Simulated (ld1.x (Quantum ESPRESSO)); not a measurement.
# What one change does to a pseudopotential (Ac (Z = 89), TM)

- Element: actinium
- Generator: ld1.x (Quantum ESPRESSO) 7.5
- Type: norm-conserving Troullier–Martins (Kleinman–Bylander form)
- Functional: PBE
- Relativity: scalar-relativistic
- Frozen core: [Rn]
- Valence charge: 3
- Reference configuration: 6d2 7s1 7p0
- Partial waves: 7s (bound): rc 2.80 bohr; 7p (bound, empty): rc 4.10 bohr; 6d (bound): rc 4.15 bohr; 5f channel at 0.2 Ry: rc 3.40 bohr
- Local potential: all-electron potential smoothed inside 4.10 bohr (lloc = -2)
- Core correction: a·sin(br)/r model core inside 2.80 bohr

Change: all radii but the core radius scaled by about 1.08 (s 3.02, p 4.42, d 4.48, f 3.66 bohr); local potential all-electron potential smoothed inside 4.42 bohr (lloc = -2).

Cutoffs: the cutoffs (Ry, on a coarse ladder) from which the occupation-weighted sum of valence levels, in a spherical-Bessel basis at the reference potential, stays within 10 and 1 mRy of its value at 400 Ry; they do not see the model core or the augmentation charge, which bear on the density cutoff. Errors are all-electron minus pseudo energies relative to the spin-unpolarised reference configuration.

Q: Predict the effect on cutoff, ghosts and configuration errors.

A: The potential gets neither clearly harder nor softer (8 Ry and 15 Ry → 8 Ry and 15 Ry); of the 7 tests that both files solve, the error grows in 6 and shrinks in 0 by more than 15 % and 0.3 meV (median size 28.4 → 37.7 meV); neither file shows a bound ghost. More of the atom is replaced by a form fitted at one configuration, so other configurations suffer.

| quantity | base | changed |
| --- | --- | --- |
| cutoff, loose | 8 Ry | 8 Ry |
| cutoff, tight | 15 Ry | 15 Ry |
| loose cutoff by channel (10 mRy a level) | s 8 Ry, d 6 Ry | s 6 Ry, d 6 Ry |
| bound ghosts | none | none |
| error for 6d1 7s2 7p0, meV [ΔE -1.74 eV] | -3.9 | -7.0 |
| error for 6d1 7s1 7p0, meV [ΔE 4.51 eV] | -16 | -24 |
| error for 6d1 7s0 7p0, meV [ΔE 15.76 eV] | -137 | -134 |
| error for 6d1 7s0 7p2, meV [ΔE 4.08 eV] | -77 | -99 |
| error for 6d0 7s2 7p1, meV [ΔE -0.32 eV] | -51 | -86 |
| error for 6d1.5 7s1.5 7p0, meV [ΔE -0.89 eV] | -0.3 | -0.9 |
| error for 6d1 7s1 7p1, meV [ΔE 1.10 eV] | -28 | -38 |

Two timed runs behind this took 2.3 s of wall time each, on one thread (processor not recorded).
